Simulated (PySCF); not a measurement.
`C=C[C@@H](F)/C(=C\[SiH3])CO[SiH3]`: 4 charge schemes on one density

C6H13FOSi2.
Atom-mapped SMILES: `[CH2:1]=[CH:2][C@@H:3]([F:4])/[C:5](=[CH:6]\[SiH3:7])[CH2:8][O:9][SiH3:10]` (hydrogens: H11, H12 on C1; H13 on C2; H14 on C3; H15 on C6; H16, H17, H18 on Si7; H19, H20 on C8; H21, H22, H23 on Si10)

Geometry (GFN2-xTB, Å), atoms numbered from 1 in this order:
```
atom  x, y, z in Å
C1    -2.253   -1.851    0.053
C2    -1.914   -0.591    0.251
C3    -1.395    0.319   -0.823
F4    -2.013    1.553   -0.723
C5     0.099    0.464   -0.659
C6     0.672    1.437    0.036
Si7   -0.176    2.847    0.955
C8     0.882   -0.637   -1.338
O9     2.133   -0.860   -0.775
Si10   2.490   -1.554    0.647
H11   -2.221   -2.304   -0.924
H12   -2.582   -2.482    0.861
H13   -1.954   -0.137    1.230
H14   -1.638   -0.062   -1.823
H15    1.754    1.419    0.071
H16    0.853    3.415    1.835
H17   -1.272    2.356    1.792
H18   -0.641    3.860    0.012
H19    0.291   -1.563   -1.317
H20    1.047   -0.365   -2.390
H21    3.938   -1.508    0.545
H22    1.955   -0.817    1.795
H23    1.941   -2.914    0.700
```

Density: PBE0/pcSseg-1 (PySCF); schemes: Mulliken, IAO, Hirshfeld and ESP-fitted. One conformer (not necessarily the lowest) at the GFN2-xTB geometry, without solvent, vibrations or thermal averaging.

Question: Atoms with like bonding are taken together and averaged. For which atoms does the sign change between the 4 schemes (beyond +0.03 e in one, beyond −0.03 e in another)?

Answer: C8. Atomic charges aren't observables, and each scheme defines them in its own way.

Question: Do the Mulliken, IAO, Hirshfeld and ESP-fitted schemes agree on where the charge is highest?

Answer: All schemes agree: Mulliken Si10 (+0.697); IAO Si10 (+0.866); Hirshfeld Si10 (+0.375); ESP-fitted Si10 (+0.533).

Question: What partial charge does each atom carry?

Answer: In e; atoms taken as equivalent share a row and are averaged (×n: the atom named and its like, n in all):

```tsv
atom	environment	Mulliken	IAO	Hirshfeld	ESP-fitted
C1	terminal =CH2 carbon	-0.127	-0.310	-0.088	-0.399
C2	alkene CH carbon	-0.209	-0.145	-0.044	-0.148
C3	sp3 C–F carbon	+0.263	+0.164	+0.066	+0.166
F4	alkyl fluorine	-0.326	-0.312	-0.078	-0.215
C5	fully substituted alkene carbon	-0.415	-0.004	-0.006	-0.030
C6	alkene CH carbon	-0.317	-0.438	-0.149	-0.304
Si7	SiH3 silicon	+0.576	+0.609	+0.289	+0.349
C8	sp3 carbon bound to oxygen	+0.272	-0.053	+0.010	+0.009
O9	silyl ether oxygen	-0.637	-0.635	-0.215	-0.402
Si10	oxygen-bound silicon	+0.697	+0.866	+0.375	+0.533
H11	vinylic hydrogen	+0.115	+0.146	+0.049	+0.176
H12	vinylic hydrogen	+0.128	+0.162	+0.055	+0.182
H13	vinylic hydrogen	+0.132	+0.162	+0.050	+0.174
H14	methine hydrogen	+0.111	+0.143	+0.050	+0.109
H15	vinylic hydrogen	+0.126	+0.161	+0.040	+0.184
H16/H17/H18	Si–H hydrogen	-0.097	-0.122	-0.081	-0.086
H19	methylene hydrogen	+0.106	+0.122	+0.034	+0.081
H20	methylene hydrogen	+0.142	+0.160	+0.051	+0.107
H21/H22/H23	Si–H hydrogen	-0.116	-0.144	-0.082	-0.105
```

Mean size of the charges over all atoms: IAO 0.234 e, Mulliken 0.232 e, ESP-fitted 0.180 e, Hirshfeld 0.093 e. Each set sums to the total charge, 0, to within 0.001 e. The ESP scheme fits charges at the nuclei, held to the total charge, to the electrostatic potential on points at 1.4 to 2.0 times the van der Waals radii. The Hirshfeld scheme divides the density at each point in proportion to the densities of the neutral, spherically averaged free atoms.

Some averages cover members that differ in this geometry: H16/H17/H18, ESP-fitted -0.109 to -0.070; H16/H17/H18, Mulliken -0.113 to -0.075; H21/H22/H23, IAO -0.154 to -0.128 e.

Question: How many electrons does the Mulliken scheme count on C5?

Answer: Z − q = 6 − (-0.415) = 6.415.

Question: How closely do the schemes follow one another over all atoms?

Answer: Correlation coefficient and root-mean-square difference: IAO with Hirshfeld 0.98, 0.189 e; IAO with ESP-fitted 0.97, 0.112 e; Hirshfeld with ESP-fitted 0.93, 0.115 e; Mulliken with IAO 0.91, 0.128 e; Mulliken with Hirshfeld 0.90, 0.187 e; Mulliken with ESP-fitted 0.88, 0.142 e.

Time and hardware: the PBE0/pcSseg-1 NMR shielding run behind this (23 atoms in its input) needed 2.1 min on one thread of Arm Neoverse N1, with a peak memory of 1.2 GiB. The host was shared, so the time is rough.
